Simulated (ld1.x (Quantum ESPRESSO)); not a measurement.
Building the RRKJ potential for hafnium (LDA (PZ), fully relativistic).

The input file (ld1.x (Quantum ESPRESSO) 7.5):

```
&input
   title='Hf', zed=72., rel=2, dft='PZ', iswitch=3,
   config='[Xe] 4f14 5d2 6s1 6p0', rel_dist='average',
   nld=7, rlderiv=3.30, eminld=-7.0, emaxld=5.0, deld=0.02
 /
 &inputp
   pseudotype=2, tm=.false., rho0=0.01, lloc=0,
   nlcc=.true., new_core_ps=.true.,
   file_pseudopw='Hf.UPF', file_wfcaegen='ae.wfc', file_wfcncgen='nc.wfc', file_beta='beta', file_chi='chi'
 /
4
5P  2  1   6.00   0.00  1.50  1.50  0.0
5D  3  2   2.00   0.00  3.05  3.05  0.0
4F  4  3  14.00   0.00  0.75  0.75  0.0
5S  1  0   2.00   0.00  1.05  1.05  0.0
 &test
   configts(1)='4f14 5s2 5p6 5d2 6s1 6p0'
 /
```

Command:

```bash
ld1.x < Hf.in > Hf.out
```

Output (shortened: banner, matrices, multipoles, cross overlaps and the repeated all-electron block are left out):

```
Program LD1 v.7.5
     --------------------------- All-electron run ----------------------------

     Hf
     dirac relativistic calculation

     atomic number is 72.00
     dft =PZ   lsd =0 sic =0 latt =0  beta=0.20 tr2=1.0E-14
     Exchange-correlation= PZ
                           (   1   1   0   0   0   0   0)
     mesh =1271 r(mesh) =  99.31870 a.u. xmin = -7.00 dx = 0.01250
     1 Ry =  13.60569312 eV, c = 137.03599908

     n l j   nl                  e(Ry)          e(Ha)          e(eV)
     Spin orbit split results
     1 0 0.5 1S 1( 2.00)     -4788.6028     -2394.3014    -65152.2604
     2 0 0.5 2S 1( 2.00)      -818.9313      -409.4656    -11142.1274
     2 1 0.5 2P 1( 2.00)      -782.3840      -391.1920    -10644.8767
     2 1 1.5 2P 1( 4.00)      -694.8743      -347.4371     -9454.2462
     3 0 0.5 3S 1( 2.00)      -186.9438       -93.4719     -2543.5006
     3 1 0.5 3P 1( 2.00)      -170.7141       -85.3570     -2322.6832
     3 1 1.5 3P 1( 4.00)      -151.9659       -75.9830     -2067.6020
     4 0 0.5 4S 1( 2.00)       -38.0245       -19.0123      -517.3497
     4 1 0.5 4P 1( 2.00)       -31.3784       -15.6892      -426.9247
     4 1 1.5 4P 1( 4.00)       -27.0711       -13.5356      -368.3212
     3 2 1.5 3D 1( 4.00)      -124.4125       -62.2062     -1692.7182
     3 2 2.5 3D 1( 6.00)      -120.3203       -60.1601     -1637.0406
     5 0 0.5 5S 1( 2.00)        -5.4417        -2.7209       -74.0381
     5 1 0.5 5P 1( 2.00)        -3.5547        -1.7773       -48.3637
     5 1 1.5 5P 1( 4.00)        -2.9779        -1.4890       -40.5169
     4 2 1.5 4D 1( 4.00)       -16.1312        -8.0656      -219.4761
     4 2 2.5 4D 1( 6.00)       -15.3424        -7.6712      -208.7439
     4 3 2.5 4F 1( 6.00)        -1.8361        -0.9181       -24.9817
     4 3 3.5 4F 1( 8.00)        -1.7076        -0.8538       -23.2337
     5 2 1.5 5D 1( 0.80)        -0.7200        -0.3600        -9.7961
     5 2 2.5 5D 1( 1.20)        -0.6821        -0.3411        -9.2806
     6 0 0.5 6S 1( 1.00)        -0.8275        -0.4137       -11.2581
     6 1 0.5 6P 1( 0.00)        -0.5151        -0.2576        -7.0083
     6 1 1.5 6P 1( 0.00)        -0.4657        -0.2328        -6.3359
     Averaged results
     1 0     1S 1( 2.00)     -4788.6028     -2394.3014    -65152.2604
     2 0     2S 1( 2.00)      -818.9313      -409.4656    -11142.1274
     2 1     2P 1( 6.00)      -724.0442      -362.0221     -9851.1230
     3 0     3S 1( 2.00)      -186.9438       -93.4719     -2543.5006
     3 1     3P 1( 6.00)      -158.2153       -79.1077     -2152.6291
     4 0     4S 1( 2.00)       -38.0245       -19.0123      -517.3497
     4 1     4P 1( 6.00)       -28.5069       -14.2534      -387.8557
     3 2     3D 1(10.00)      -121.9572       -60.9786     -1659.3116
     5 0     5S 1( 2.00)        -5.4417        -2.7209       -74.0381
     5 1     5P 1( 6.00)        -3.1702        -1.5851       -43.1325
     4 2     4D 1(10.00)       -15.6579        -7.8290      -213.0368
     4 3     4F 1(14.00)        -1.7627        -0.8814       -23.9828
     5 2     5D 1( 2.00)        -0.6973        -0.3486        -9.4868
     6 0     6S 1( 1.00)        -0.8275        -0.4137       -11.2581
     6 1     6P 1( 0.00)        -0.4822        -0.2411        -6.5601

     final scf error:  1.5E-15 reached in  26 iterations

     Etot =  -30176.684850 Ry,  -15088.342425 Ha, -410574.713533 eV

     Ekin =   33754.172305 Ry,   16877.086152 Ha,  459248.910001 eV
     Encl =  -75140.864222 Ry,  -37570.432111 Ha,-1022343.539600 eV
     Eh   =   11810.796404 Ry,    5905.398202 Ha,  160694.071410 eV
     Exc  =    -600.789337 Ry,    -300.394668 Ha,   -8174.155344 eV

     normalization and overlap integrals

     s(1S/1S) =  1.000000  <r> =   0.0190  <r2> =    0.0005  r(max) =   0.0120
     s(2S/2S) =  1.000000  <r> =   0.0798  <r2> =    0.0076  r(max) =   0.0679
     s(2P/2P) =  1.000000  <r> =   0.0661  <r2> =    0.0054  r(max) =   0.0516
     s(2P/2P) =  1.000000  <r> =   0.0739  <r2> =    0.0066  r(max) =   0.0577
     s(3S/3S) =  1.000000  <r> =   0.2084  <r2> =    0.0498  r(max) =   0.1917
     s(3P/3P) =  1.000000  <r> =   0.1982  <r2> =    0.0458  r(max) =   0.1801
     s(3P/3P) =  1.000000  <r> =   0.2126  <r2> =    0.0524  r(max) =   0.1941
     s(4S/4S) =  1.000000  <r> =   0.4684  <r2> =    0.2480  r(max) =   0.4375
     s(4P/4P) =  1.000000  <r> =   0.4747  <r2> =    0.2569  r(max) =   0.4375
     s(4P/4P) =  1.000000  <r> =   0.5079  <r2> =    0.2937  r(max) =   0.4657
     s(3D/3D) =  1.000000  <r> =   0.1864  <r2> =    0.0408  r(max) =   0.1531
     s(3D/3D) =  1.000000  <r> =   0.1908  <r2> =    0.0427  r(max) =   0.1570
     s(5S/5S) =  1.000000  <r> =   1.1354  <r2> =    1.4519  r(max) =   1.0109
     s(5P/5P) =  1.000000  <r> =   1.2658  <r2> =    1.8221  r(max) =   1.1033
     s(5P/5P) =  1.000000  <r> =   1.3769  <r2> =    2.1586  r(max) =   1.1893
     s(4D/4D) =  1.000000  <r> =   0.5287  <r2> =    0.3247  r(max) =   0.4657
     s(4D/4D) =  1.000000  <r> =   0.5403  <r2> =    0.3390  r(max) =   0.4775
     s(4F/4F) =  1.000000  <r> =   0.6705  <r2> =    0.5820  r(max) =   0.4486
     s(4F/4F) =  1.000000  <r> =   0.6833  <r2> =    0.6070  r(max) =   0.4542
     s(5D/5D) =  1.000000  <r> =   2.2223  <r2> =    5.9385  r(max) =   1.6460
     s(5D/5D) =  1.000000  <r> =   2.3042  <r2> =    6.3858  r(max) =   1.7089
     s(6S/6S) =  1.000000  <r> =   3.1751  <r2> =   11.3525  r(max) =   2.7825
     s(6P/6P) =  1.000000  <r> =   3.9375  <r2> =   17.5254  r(max) =   3.3985
     s(6P/6P) =  1.000000  <r> =   4.2249  <r2> =   20.1429  r(max) =   3.6632

     ------------------------ End of All-electron run ------------------------

     --------------------- Generating NC pseudopotential ---------------------

      Generating local pot.: lloc=0, matching radius rcloc =   1.0500

      Computing core charge for nlcc:

       r > 0.37 : true rho core
      Core charge pseudized with two Bessel functions
      Integrated core pseudo-charge :  24.40

     Fully relativistic calculation: |psi|^2

     Wfc 5P LC norm =  0.99970075 SC norm =  0.00029925 missing  0.00000000

     Wfc 5P LC norm =  0.99974546 SC norm =  0.00025451 missing  0.00000003

     Wfc 5D LC norm =  0.99990180 SC norm =  0.00009816 missing  0.00000004

     Wfc 5D LC norm =  0.99990895 SC norm =  0.00008934 missing  0.00000171

     Wfc 4F LC norm =  0.99915506 SC norm =  0.00084494 missing  0.00000000

     Wfc 4F LC norm =  0.99917607 SC norm =  0.00082392 missing  0.00000001

      Wfc   5P  rcut= 1.489  Estimated cut-off energy=       80.88 Ry
      This function has    0 nodes for 0 < r <    1.489

      Wfc   5P  rcut= 1.489  Estimated cut-off energy=       80.21 Ry
      This function has    0 nodes for 0 < r <    1.489

      Wfc   5D  rcut= 3.075  Estimated cut-off energy=       24.94 Ry
      This function has    0 nodes for 0 < r <    3.075

      Wfc   5D  rcut= 3.075  Estimated cut-off energy=       24.89 Ry
      This function has    0 nodes for 0 < r <    3.075

      Wfc   4F  rcut= 0.758  Estimated cut-off energy=      513.66 Ry
      This function has    0 nodes for 0 < r <    0.758

      Wfc   4F  rcut= 0.758  Estimated cut-off energy=      513.42 Ry
      This function has    0 nodes for 0 < r <    0.758

     ------------------- End of pseudopotential generation -------------------

     Computing logarithmic derivative in   3.29400
     Computing logarithmic derivative in   3.29400
     Computing the partial wave expansion
       no projector for channel:   0
     R is outside the sphere for l=    1 j= 0.50
     R is outside the sphere for l=    1 j= 1.50
     R is outside the sphere for l=    2 j= 1.50
     R is outside the sphere for l=    2 j= 2.50
     R is outside the sphere for l=    3 j= 2.50
     R is outside the sphere for l=    3 j= 3.50

     ---------------------- Testing the pseudopotential ----------------------

     Hf
     dirac relativistic calculation

     atomic number is 72.00   valence charge is 26.00
     dft =PZ   lsd =0 sic =0 latt =0  beta=0.20 tr2=1.0E-14
     mesh =1271 r(mesh) =  99.31870 xmin = -7.00 dx = 0.01250

     n l  j  nl             e AE (Ry)       e PS (Ry)    De AE-PS (Ry)
     4 3 2.5 4F   1( 6.00)       -1.83612       -1.83608       -0.00004
     4 3 3.5 4F   1( 8.00)       -1.70765       -1.70768        0.00003
     1 0 0.5 5S   1( 2.00)       -5.44170       -5.44180        0.00009
     2 1 0.5 5P   1( 2.00)       -3.55467       -3.55467        0.00000
     2 1 1.5 5P   1( 4.00)       -2.97794       -2.97796        0.00002
     3 2 1.5 5D   1( 0.80)       -0.72000       -0.72000       -0.00000
     3 2 2.5 5D   1( 1.20)       -0.68211       -0.68212        0.00000
     2 0 0.5 6S   1( 1.00)       -0.82745       -0.83277        0.00532  !
     3 1 0.5 6P   1( 0.00)       -0.51510       -0.51069       -0.00441
     3 1 1.5 6P   1( 0.00)       -0.46568       -0.46631        0.00063

     eps = 3.5E-15  iter = 14

     Etot =  -30176.684850 Ry,  -15088.342425 Ha, -410574.713533 eV
     Etotps =  -696.276268 Ry,    -348.138134 Ha,   -9473.321233 eV

     Ekin =     749.618891 Ry,     374.809446 Ha,   10199.084596 eV
     Encl =   -1093.152060 Ry,    -546.576030 Ha,  -14873.091470 eV
     Ehrt =     553.966222 Ry,     276.983111 Ha,    7537.094413 eV
     Ecxc =    -167.471289 Ry,     -83.735644 Ha,   -2278.562963 eV
     (Ecc =     -93.838522 Ry,     -46.919261 Ha,   -1276.738127 eV)
     Epseu=    -739.238032 Ry,    -369.619016 Ha,  -10057.845809 eV

     ---------------------- End of pseudopotential test ----------------------
```

A Bessel basis up to 400 Ry misses an occupied level by 1.77 Ry, so cutoffs and ghosts were not judged. ld1.x takes every shell without a wave as core, so the model core holds the 6s electrons as well and exchange and correlation see them twice. This cancels in the reference configuration, but the file is broken for other ones, and its errors say nothing about a proper core correction.

Generation and configuration tests took about 2.4 s on one core of a shared server CPU.
